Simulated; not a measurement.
Results of a calculation; reference values are marked as such.
Q: Numerical settings for the berkelium ion Bk5+, [Rn] 5f6. Code: a radial shooting solver on a logarithmic mesh with Libxc functionals. Model: scalar-relativistic Kohn-Sham, r2SCAN, spin-polarised, spherical densities, finite nucleus; open shells are filled with parallel spins first (spin-orbit coupling, left out, can overturn this in heavy ions); meta-GGA in the generalised Kohn-Sham scheme; Fermi nuclear charge, rms radius 5.82 fm (estimated from 0.836 A^(1/3) + 0.57 fm). The defaults (mesh step 0.008 in ln r, mesh end at 40 bohr or more with all orbitals vanishing there, Anderson mixing 0.5 over 9 steps, residual threshold near 1e-9 with the energy settled to 1e-9 hartree or 1e-11 of itself, here a cap of 79 iterations) give E = -32047.128 hartree and 5f at -66.726 eV in 12 iterations. Run on one thread of a shared host, so times are rough (Arm Neoverse N1): 0.38 s of CPU time, 0.38 s wall, 12 iterations on 2203 mesh points. One setting is changed at a time: mesh step in ln r 0.012; mesh step in ln r 0.02; mesh step in ln r 0.003; mesh end (bohr) 400; mesh end (bohr) 20; residual threshold 0.1; residual threshold 1e-13; mixing 1.5; linear mixing, mixing 0.05; linear mixing, mixing 0.2; mixing history 2; iteration cap 3. Which runs fail to converge, and which converge to a wrong energy?

A: Not converged within the cap: linear mixing, mixing 0.05; iteration cap 3. No run marked as converged misses the energy by more than 1 mhartree.
